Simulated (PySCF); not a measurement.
Al(Cl)(OMe)(SeH) (CH4AlClOSe), SMILES C[O][Al]([Cl])[SeH]. Heavy atoms are numbered as in [Al:1]([Cl:2])([O:3][CH3:4])[SeH:8]. Hydrogens are named by the atom that carries them.

Geometry: ωB97X-D3(BJ)/def2-SVP. The structure was generated by enumeration; whether it is a known compound was not checked. The values are those of a single conformer.

Computed with CAM-B3LYP/def2-TZVP in PySCF.

ESP charges are fitted to the potential on shells at 1.4 to 2.0 van der Waals radii. Atomic charges (e), one atom of each kind:

```tsv
atom	Mulliken	meta-Löwdin	IAO	ESP fit
Al1	0.50	0.91	1.01	0.56
Cl2	-0.24	-0.34	-0.37	-0.25
O3	-0.33	-0.63	-0.67	-0.30
C4 (CH3)	-0.18	-0.09	-0.17	-0.05
H on C4	0.12	0.11	0.14	0.06
Se8 (SeH)	-0.22	-0.25	-0.27	-0.27
H on Se8	0.13	0.08	0.07	0.12
```
